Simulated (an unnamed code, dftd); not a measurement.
System: CH₃F₃Si, charge 0, singlet. CH3F3Si (trifluoro(methyl)silane, SMILES C[Si](F)(F)F).
B3LYP-D3(BJ)/def2-TZVP minimum from the unnamed code:
```
Si
F 1 1.5847
F 1 1.5847 2 107.11
F 1 1.5847 2 107.11 3 -114.64
C 1 1.8327 2 111.74 3 122.68
H 5 1.0910 1 110.56 2 60.00
H 5 1.0910 6 108.37 1 121.31
H 5 1.0910 6 108.37 7 117.39
```
Charge 0, spin multiplicity 1.

Wanted: enthalpy of formation at 298 K (by atomisation, with harmonic B3LYP-D3(BJ) thermal terms and the atoms' measured values of the G2/97 table; no spin-orbit terms), in kcal/mol. UHF or UKS for unpaired electrons; spin-orbit terms are left out. Cores are frozen in correlated methods. Rows without X2C or -DK are non-relativistic. CBS(X,Y): correlation extrapolated as X^-3, Hartree-Fock from the larger set. A bracket is a step between two methods taken in the basis named. Functionals run without relativity, which enters their misses. Double hybrids freeze cores in their MP2 part. '+ core + X2C': CCSD(T) terms for core correlation (cc-pwCVTZ, 1s frozen past Ne) and scalar relativity (cc-pVTZ-DK). Where a partner has so few electrons that a lower coupled-cluster level is exact, that level stands in.

```json
[
 {"level": "HF/cc-pV(Q+d)Z", "program": "unnamed code", "enthalpy of formation at 298 K (kcal/mol)": "-112.4", "difference against the last row": "197.1"},
 {"level": "r2SCAN-D4/def2-TZVPD", "program": "unnamed code + dftd4", "enthalpy of formation at 298 K (kcal/mol)": "-303.6", "difference against the last row": "5.9"},
 {"level": "r2SCAN/def2-TZVPD", "program": "unnamed code", "enthalpy of formation at 298 K (kcal/mol)": "-302.8", "difference against the last row": "6.7"},
 {"level": "B3LYP-D3(BJ)/def2-TZVPD", "program": "unnamed code + dftd3", "enthalpy of formation at 298 K (kcal/mol)": "-295.7", "difference against the last row": "13.8"},
 {"level": "PBE0-D3(BJ)/def2-TZVPD", "program": "unnamed code + dftd3", "enthalpy of formation at 298 K (kcal/mol)": "-293.6", "difference against the last row": "15.9"},
 {"level": "wB97X-V/def2-TZVPD", "program": "unnamed code", "enthalpy of formation at 298 K (kcal/mol)": "-301.9", "difference against the last row": "7.6"},
 {"level": "B2PLYP-D3(BJ)/def2-TZVPD", "program": "unnamed code + dftd3", "enthalpy of formation at 298 K (kcal/mol)": "-296.0", "difference against the last row": "13.5"},
 {"level": "B2PLYP/def2-TZVPD", "program": "unnamed code", "enthalpy of formation at 298 K (kcal/mol)": "-293.5", "difference against the last row": "16.0"},
 {"level": "MP2/cc-pV(D+d)Z", "program": "unnamed code", "enthalpy of formation at 298 K (kcal/mol)": "-247.7", "difference against the last row": "61.8"},
 {"level": "MP2/cc-pV(Q+d)Z", "program": "unnamed code", "enthalpy of formation at 298 K (kcal/mol)": "-325.5", "difference against the last row": "-16.0"},
 {"level": "CCSD(T)/cc-pV(D+d)Z", "program": "unnamed code", "enthalpy of formation at 298 K (kcal/mol)": "-223.1", "difference against the last row": "86.4"},
 {"level": "CCSDT(Q)/cc-pV(D+d)Z", "program": "unnamed code", "enthalpy of formation at 298 K (kcal/mol)": "-223.8", "difference against the last row": "85.7"},
 {"level": "CCSD(T)/CBS(cc-pV(T+d)Z,cc-pV(Q+d)Z) + [CCSDT(Q) - CCSD(T)]/cc-pV(D+d)Z + core + X2C", "program": "unnamed code", "enthalpy of formation at 298 K (kcal/mol)": "-309.5", "difference against the last row": "0.0"}
]
```
